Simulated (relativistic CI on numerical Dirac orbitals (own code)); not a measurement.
**Level scheme of Ts⁴⁷⁺**

These numbers are calculated, not measured: Dirac-Coulomb-Breit CI, KLI orbitals optimised for each configuration, model QED (radiative potential, 1s self-energy scaled to tabulated hydrogen-like ionisation energies up to Z = 110 and extrapolated), unscaled Slater integrals (own radial code, finite nucleus).

Configuration list (outside the closed core [Kr] 4d10 4f14): 5s2.5p6.5d2, 5s2.5p6.5d.5f, 5s2.5p5.5d3, 5s2.5p6.5d.5g, 5s2.5p6.5d.6s, 5s2.5p5.5d2.5f, 5s.5p6.5d3, 5s2.5p6.5f.6s, 5s2.5p5.5d2.5g, 5s2.5p6.5d.6p, 5s2.5p6.5f.5g, 5s.5p6.5d2.5f, 5s2.5p6.5f2, 5s2.5p5.5f3, 5s2.5p6.6s2, 5s2.5p5.5f.6s2. Double excitations out of closed p, d and f shells are left out; levels of such configurations are missing from the list, as are those of other unlisted configurations, and high levels can miss mixing partners. These lack a partner that the ground configuration has and come out too high: 5s2.5p5.5d2.5g, 5s.5p6.5d2.5f.

The lowest level is 5s2.5p6.5d2 3F_2, with 70 % of that term; Hund's rules for 5s2.5p6.5d2 give 3F with J = 2, in agreement.

```csv
No.,Configuration,Term,J,E (cm⁻¹),%,Lifetime (s),jj configuration (%)
1,5s2.5p6.5d2,3F,2,0,70,,5d3/2^2 (99)
2,5s2.5p6.5d2,3P,0,67390,65,1.57e-01,5d3/2^2 (99)
3,5s2.5p6.5d2,3F,3,424049,100,7.36e-07,5d3/2 5d5/2 (100)
4,5s2.5p6.5d2,3P,2,452856,50,1.58e-06,5d3/2 5d5/2 (99)
5,5s2.5p6.5d2,3P,1,463703,100,1.22e-06,5d3/2 5d5/2 (100)
6,5s2.5p6.5d2,1G,4,465712,75,2.27e-04,5d3/2 5d5/2 (99)
7,5s2.5p6.5d2,3F,4,871648,75,5.65e-07,5d5/2^2 (99)
8,5s2.5p6.5d2,1D,2,895567,47,5.45e-07,5d5/2^2 (100)
9,5s2.5p6.5d2,1S,0,966515,65,4.24e-07,5d5/2^2 (99)
10,5p5.5d3(2D),3D°,2,1490339,28,4.45e-11,5p3/2^3 5d3/2^3 (98)
11,5p5.5d3(4F),5D°,1,1511827,24,2.76e-11,5p3/2^3 5d3/2^3 (96)
12,5p5.5d3(2D),3P°,0,1515305,50,5.88e-09,5p3/2^3 5d3/2^3 (99)
13,5p5.5d3(2D),3F°,3,1528274,26,8.97e-11,5p3/2^3 5d3/2^3 (99)
14,5p5.5d3(4F),5F°,3,1878917,37,6.57e-11,5p3/2^3 5d3/2^2 5d5/2 (99)
15,5p5.5d3(4P),5S°,2,1898309,25,5.75e-11,5p3/2^3 5d3/2^2 5d5/2 (98)
16,5p5.5d3(4F),5G°,4,1900995,30,1.16e-10,5p3/2^3 5d3/2^2 5d5/2 (99)
17,5p5.5d3(4F),5D°,2,1919723,37,2.80e-11,5p3/2^3 5d3/2^2 5d5/2 (97)
18,5p5.5d3(4F),5D°,1,1921250,41,4.65e-11,5p3/2^3 5d3/2^2 5d5/2 (99)
19,5p5.5d3(4F),5D°,0,1930031,41,4.15e-11,5p3/2^3 5d3/2^2 5d5/2 (98)
20,5p5.5d3(2F),3G°,5,1930538,34,5.26e-11,5p3/2^3 5d3/2^2 5d5/2 (98)
21,5p5.5d3(2G),3F°,4,1933365,29,5.95e-11,5p3/2^3 5d3/2^2 5d5/2 (98)
22,5p5.5d3(4F),3G°,3,1933385,44,5.00e-11,5p3/2^3 5d3/2^2 5d5/2 (98)
23,5p5.5d3(2G),3H°,6,1934801,42,4.87e-03,5p3/2^3 5d3/2^2 5d5/2 (100)
24,5p5.5d3(4F),3G°,4,1959139,33,1.11e-10,5p3/2^3 5d3/2^2 5d5/2 (99)
25,5p5.5d3(4P),3D°,2,1963045,33,5.55e-11,5p3/2^3 5d3/2^2 5d5/2 (98)
26,5p5.5d3(2P),3S°,1,1963214,32,2.74e-11,5p3/2^3 5d3/2^2 5d5/2 (99)
27,5p5.5d3(4F),3G°,3,1970384,27,3.62e-11,5p3/2^3 5d3/2^2 5d5/2 (98)
28,5p5.5d3(2G),1H°,5,1991899,32,1.27e-10,5p3/2^3 5d3/2^2 5d5/2 (99)
29,5p5.5d3(2D),3F°,4,2015765,41,2.28e-10,5p3/2^3 5d3/2^2 5d5/2 (98)
30,5p5.5d3(2D),3P°,2,2027640,32,2.67e-11,5p3/2^3 5d3/2^2 5d5/2 (98)
31,5p5.5d3(2H),3G°,3,2037963,49,1.25e-12,5p3/2^3 5d3/2^2 5d5/2 (80)
32,5p5.5d3(2D),3D°,3,2065618,44,1.49e-11,5p3/2^3 5d3/2^2 5d5/2 (97)
33,5p5.5d3(4F),3F°,2,2075500,43,7.26e-13,5p3/2^3 5d3/2^2 5d5/2 (82)
34,5p5.5d3(4P),3D°,1,2116357,41,3.72e-13,5p3/2^3 5d3/2^2 5d5/2 (97)
35,5p5.5d3(2F),3D°,1,2132972,35,8.70e-13,5p3/2^3 5d3/2^2 5d5/2 (78)
36,5s2.5p6.5d.5f,3H°,4,2286229,79,1.87e-09,5d3/2 5f5/2 (97)
37,5p5.5d3(4F),5F°,4,2307826,28,1.99e-10,5p3/2^3 5d3/2 5d5/2^2 (98)
38,5p5.5d3(2D),3D°,2,2323693,27,1.47e-10,5p3/2^3 5d3/2 5d5/2^2 (95)
39,5p5.5d3(4F),5G°,5,2328385,46,6.63e-11,5p3/2^3 5d3/2 5d5/2^2 (97)
40,5p5.5d3(4F),5G°,6,2345991,48,7.75e-07,5p3/2^3 5d3/2 5d5/2^2 (99)
41,5p5.5d3(4P),5D°,3,2350166,20,2.51e-11,5p3/2^3 5d3/2 5d5/2^2 (81)
42,5p5.5d3(2G),3G°,4,2351138,31,9.18e-11,5p3/2^3 5d3/2 5d5/2^2 (69)
43,5p5.5d3(2P),3D°,2,2353904,33,1.67e-11,5p3/2^3 5d3/2 5d5/2^2 (89)
44,5p5.5d3(2D),3P°,1,2362787,62,3.40e-11,5p3/2^3 5d3/2 5d5/2^2 (98)
45,5p5.5d3(2D),3F°,4,2368615,36,5.52e-11,5p3/2^3 5d3/2 5d5/2^2 (95)
46,5p5.5d3(4F),3G°,5,2369178,39,5.57e-11,5p3/2^3 5d3/2 5d5/2^2 (92)
47,5p5.5d3(2H),3I°,7,2369302,100,2.03e-06,5p3/2^3 5d3/2 5d5/2^2 (100)
48,5p5.5d3(2D),3D°,3,2374033,46,4.56e-11,5p3/2^3 5d3/2 5d5/2^2 (93)
49,5s2.5p6.5d.5f,3F°,2,2377599,44,2.88e-13,5d3/2 5f5/2 (80)
50,5p5.5d3(2F),3G°,5,2382765,48,9.33e-11,5p3/2^3 5d3/2 5d5/2^2 (84)
51,5p5.5d3(2F),3F°,3,2395226,31,5.50e-11,5p3/2^3 5d3/2 5d5/2^2 (97)
52,5p5.5d3(2F),1G°,4,2401952,37,2.14e-10,5p3/2^3 5d3/2 5d5/2^2 (99)
53,5p5.5d3(2H),3H°,6,2410115,69,1.71e-06,5p3/2^3 5d3/2 5d5/2^2 (100)
54,5p5.5d3(4P),3D°,1,2410344,56,5.27e-11,5p3/2^3 5d3/2 5d5/2^2 (99)
55,5p5.5d3(2D),3P°,0,2415353,78,1.07e-10,5p3/2^3 5d3/2 5d5/2^2 (98)
56,5p5.5d3(2F),3F°,2,2428222,36,2.08e-11,5p3/2^3 5d3/2 5d5/2^2 (96)
57,5p5.5d3(4P),5P°,3,2429900,24,3.07e-11,5p3/2^3 5d3/2 5d5/2^2 (80)
58,5p5.5d3(2D),3P°,2,2443945,21,3.28e-11,5p3/2^3 5d3/2 5d5/2^2 (69)
59,5p5.5d3(2D),3F°,4,2455298,49,7.33e-11,5p3/2^3 5d3/2 5d5/2^2 (91)
60,5p5.5d3(2F),3G°,5,2459406,40,3.91e-10,5p3/2^3 5d3/2 5d5/2^2 (76)
61,5s2.5p6.5d.5f,3G°,3,2486841,54,1.49e-13,5d3/2 5f5/2 (62)
62,5p5.5d3(2D),3P°,1,2487493,35,8.25e-12,5p3/2^3 5d3/2 5d5/2^2 (96)
63,5s2.5p6.5d.5f,3D°,1,2497828,37,1.92e-13,5d3/2 5f5/2 (68)
64,5p5.5d3(2D),3F°,3,2500275,33,2.37e-12,5p3/2^3 5d3/2 5d5/2^2 (89)
65,5p5.5d3(2H),3G°,4,2509074,27,7.65e-13,5p3/2^3 5d3/2 5d5/2^2 (42)
66,5p5.5d3(2F),3D°,2,2512058,38,1.02e-12,5p3/2^3 5d3/2 5d5/2^2 (84)
67,5p5.5d3(2D),3D°,2,2518955,44,3.89e-12,5p3/2^3 5d3/2 5d5/2^2 (96)
68,5p5.5d3(2H),3G°,3,2524847,25,5.61e-13,5p3/2^3 5d3/2 5d5/2^2 (67)
69,5p5.5d3(2F),3D°,1,2537366,39,7.54e-13,5p3/2^3 5d3/2 5d5/2^2 (78)
70,5p5.5d3(2D),3P°,0,2537716,71,9.11e-13,5p3/2^3 5d3/2 5d5/2^2 (83)
```

Energies count from the lowest computed level; ° marks odd parity; lifetimes are radiative, by E1, M1, E2, M2, E3 decay to levels of this space only. Percentages are summed over parent terms; the parents shown are those of the largest component, closed shells are left out there. Filled j subshells are mostly left out of the jj labels.

The mean weight of the leading LS term, summed over parents, in these 70 levels is 44 %, and that of the leading jj configuration (from the same eigenvectors) 92 %, so jj coupling describes them better and the LS labels are nominal.

At this charge energies of transitions that change n are usually good to better than 1 %, and those within a shell (Δn = 0) to a few per cent.

LS names give the leading component of a level, which can be under half, so a name can repeat, a term be missing and a line seem to break the LS rules.

The calculation behind this took 1.8 s of wall time on one thread of Arm Neoverse V2. The host was shared with other jobs.
